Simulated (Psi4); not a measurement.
Cl4Ti (SMILES [Cl][Ti]([Cl])([Cl])[Cl]), singlet, at a GFN2-xTB geometry (such geometries of metal compounds can be far from the true shape).

Here is a job for Psi4.
```
memory 2 GB

molecule mol {
0 1
  Ti   -0.000000   -0.000000   -0.000000
  Cl    1.685986   -0.532548   -1.153627
  Cl    0.612700    0.476490    1.963305
  Cl   -0.945935    1.675824   -0.868235
  Cl   -1.352752   -1.619767    0.058556
}

set basis sto-3g
set reference rks
set scf_type pk
set puream true
set d_convergence 1e-8
set dft_radial_points 99
set dft_spherical_points 590

energy('wb97m-v')
print_variables()
```

**Question.** What does this run give for the number of basis functions, total energy?

**Answer.** 
```yaml
number_of_basis_functions: 54
total_energy: -2662.1453 Eh
```
